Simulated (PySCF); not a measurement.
methylhydroxycarbene (C2H4O), SMILES [C](O)C (connectivity only; charge and spin as stated), neutral, multiplicity 1. Atoms are numbered in the order given.

```xyz
7

C      0.1313    -1.1360     0.0000
C     -0.6615     0.1346     0.0000
O      0.1267     1.1740     0.0000
H      0.7837    -1.1579     0.8861
H     -0.4969    -2.0242     0.0000
H      0.7837    -1.1579    -0.8861
H      1.0965     0.9560     0.0000
```
Charge 0, spin multiplicity 1.

The structure is a stationary point at r2SCAN-D4/def2-TZVP. A frequency run showed that this geometry is not a minimum. The values are those of a single conformer.

Method: PBE/def2-TZVPD (PySCF).

Mulliken values depend strongly on the basis, most of all with diffuse functions as here. Atomic charges (e):

| atom | meta-Löwdin | IAO | Mulliken |
|---|---|---|---|
| C1 | -0.39 | -0.48 | -0.59 |
| C2 | … | 0.01 | -0.18 |
| O3 | … | -0.32 | -0.13 |
| H4 | 0.13 | 0.16 | 0.25 |
| H5 | 0.14 | 0.18 | 0.17 |
| H6 | 0.13 | 0.16 | 0.25 |
| H7 | … | 0.29 | 0.23 |

Task: Fill in the missing entries. (The exact figures need the calculation; the answer reports its results.)

Result: 
- C2, meta-Löwdin: 0.01
- O3, meta-Löwdin: -0.30
- H7, meta-Löwdin: 0.28
